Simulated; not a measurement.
Isolated molecules relaxed with PBE0-D4/def2-TZVP; ΔE leaves out vibrations. CBS: MP2 limit from def2 TZ/QZ plus the TZ coupled-cluster correction, frozen cores. For Ge outer-core shells are correlated without core-valence functions, which leaves a few kJ/mol of doubt a bond. Scalar relativity is left out up to krypton. Each species was taken in one conformer, which may not be the lowest.

Reaction (redistribution): `CO[SiH2]CO` + `O[SiH](F)[S][GeH3]` → `CO[SiH2][SiH](O)F` + `OC[S][GeH3]`

```
             level  ΔE (kJ/mol)
SCS-MP2/def2-TZVPP        123.0
SCS-MP2/def2-QZVPP        123.1
```

What does CCSD(T)/CBS give? (Best estimate.)

The program gave: +119.3 kJ/mol. The listed levels differ from it by 3.7, 3.8 kJ/mol.

Largest T1 diagnostic among the species: 0.012.

The D4 term adds +5.6 kJ/mol with B3LYP and +2.9 kJ/mol with PBE0; it sums over pairs of atoms, weighted by their polarisabilities, and B3LYP, whose exchange is more repulsive, gets the larger term. From PBE to PBE0 (25 % exact exchange), in def2-TZVPP and without D4, ΔE moves by +8.0 kJ/mol.

CCSD(T)/CBS has its own doubt, a few kJ/mol and more with outer-core shells, so smaller differences from it don't rank the levels.

B3LYP here is the variant with VWN-RPA as its local correlation; programs differ in this.

Wall-clock times of runs on species here: CCSD(T)/def2-TZVPP single point (4 runs), 9 s to 3.2 min each. They ran on 2 to 4 threads of various AMD EPYC, Arm Neoverse and Intel Xeon processors, plus one NVIDIA H100 GPU for one of the runs. Shared hosts and GPUs; development build.
